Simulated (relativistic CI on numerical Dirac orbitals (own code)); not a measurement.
**Inner-shell lines of Pm XXXIV**

Calculated at this level of theory: Dirac-Coulomb-Breit CI, separate exchange-only KLI orbitals for each configuration, model QED, valence Slater integrals scaled by 0.85 (own radial code, finite nucleus).

Configuration list (outside the closed core 1s2 2s2 3s2 3p6 3d10): 2p6, 2p5 4s, 2p5 4d. Levels of other configurations are missing.

The table holds the strongest lines. The upper levels have an inner-shell vacancy. Auger decay, open to those above the ionisation limit, is not computed, and radiative decays to configurations outside the model are missing too. Absolute energies can be off by a few tenths of a per cent, and at this charge the scaling can make term splittings too narrow, so close lines can change order. LS names give the leading component, which can be well under half, for lower levels too. Brackets number the levels in order of energy.

| λ (Å) | Upper | Lower | A (s⁻¹) | gA (s⁻¹) |
| --- | --- | --- | --- | --- |
| 1.94148 | 2p5 4s 1P°_1 [3] | 2p6 1S_0 [1] | 1.19e+13 | 3.57e+13 |
| 1.87975 | 2p5 4d 3P°_1 [5] | 2p6 1S_0 [1] | 2.85e+12 | 8.54e+12 |
| 1.87569 | 2p5 4d 1P°_1 [11] | 2p6 1S_0 [1] | 2.39e+14 | 7.17e+14 |
| 1.78595 | 2p5 4s 3P°_1 [13] | 2p6 1S_0 [1] | 4.17e+12 | 1.25e+13 |
| 1.73247 | 2p5 4d 3D°_1 [15] | 2p6 1S_0 [1] | 1.39e+14 | 4.16e+14 |

The calculation behind this took 0.11 s of wall time on one thread (processor not recorded).
